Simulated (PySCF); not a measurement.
Predicted microwave data (PBE0-D3(BJ)/def2-SVP geometry optimisation, gas phase in PySCF 2.14.0) for one isomer of C5H4FN:

```
Rotational constants : A = 6948, B = 1415, C = 1176 MHz
Dipole components    : |μa| = 3.92 D, |μb| = 0.14 D, |μc| = 0.00 D
Inertial defect      : 0.00 u·Å²
κ                    : -0.92
```

**Question.** Which candidate fits, each taken in the one conformer that was computed?
A. `Fc1cccnc1` (3-fluoropyridine)
B. `[H]/[N:7]=[CH:6]\[C:4](=[CH:3]\[C:2]#[CH:1])[F:5]` with C3–C4–C6–N7 -5°
C. `CC(=C=CF)C#N`
D. `[CH2:1]=[CH:2]/[CH:3]=[C:4](\[F:5])[C:6]#[N:7]` with C1–C2–C3–C4 -179°
E. `[N:1]#[C:2][C:3]#[C:4][CH2:5][CH2:6][F:7]` with C4–C5–C6–F7 180°

**Answer.** D. It is C=C/C=C(\F)C#N, a near-prolate asymmetric top, point group Cs. The candidates at the same level (rigid rotor, commonest isotopes):

```json
{"SMILES": "C=C/C=C(\\F)C#N", "A (MHz)": "6948", "B (MHz)": "1415", "C (MHz)": "1176", "μa (D)": "3.92", "μb (D)": "0.14", "μc (D)": "0.00", "Δ (u·Å²)": "0.00", "point group": "Cs", "rotor": "near-prolate asymmetric top"}
{"SMILES": "N#CC#CCCF", "A (MHz)": "20546", "B (MHz)": "809.7", "C (MHz)": "786.8", "μa (D)": "3.22", "μb (D)": "0.57", "μc (D)": "0.00", "Δ (u·Å²)": "-6.39", "point group": "Cs", "rotor": "near-prolate asymmetric top"}
{"SMILES": "Fc1cccnc1", "A (MHz)": "5869", "B (MHz)": "2644", "C (MHz)": "1823", "μa (D)": "0.24", "μb (D)": "1.96", "μc (D)": "0.00", "Δ (u·Å²)": "0.00", "point group": "Cs", "rotor": "asymmetric top"}
{"SMILES": "CC(=C=CF)C#N", "A (MHz)": "4694", "B (MHz)": "1443", "C (MHz)": "1163", "μa (D)": "1.52", "μb (D)": "3.16", "μc (D)": "1.13", "Δ (u·Å²)": "-23.32", "point group": "C1", "rotor": "asymmetric top"}
{"SMILES": "[H]/N=C\\C(F)=C\\C#C", "A (MHz)": "6520", "B (MHz)": "1554", "C (MHz)": "1255", "μa (D)": "1.55", "μb (D)": "0.70", "μc (D)": "0.00", "Δ (u·Å²)": "-0.09", "point group": "near Cs", "rotor": "asymmetric top"}
```

`[H]/N=C\C(F)=C\C#C` has B 10 % too high; `CC(=C=CF)C#N` has A 32 % too low; `N#CC#CCCF` has A 196 % too high; `Fc1cccnc1` has B 87 % too high. In the right answer the mirror of this Cs structure is the ab plane, so μc vanishes by symmetry. No structure here is proved a minimum.

Timing: 5 timed runs behind this (PBE0-D3(BJ)/def2-SVP geometry optimisation; inputs of 11 atoms) took 27 to 53 s of wall time each (median 37 s), on one thread of Arm Neoverse N1 or Arm Neoverse V1 (where recorded). Some hosts were shared with other jobs.
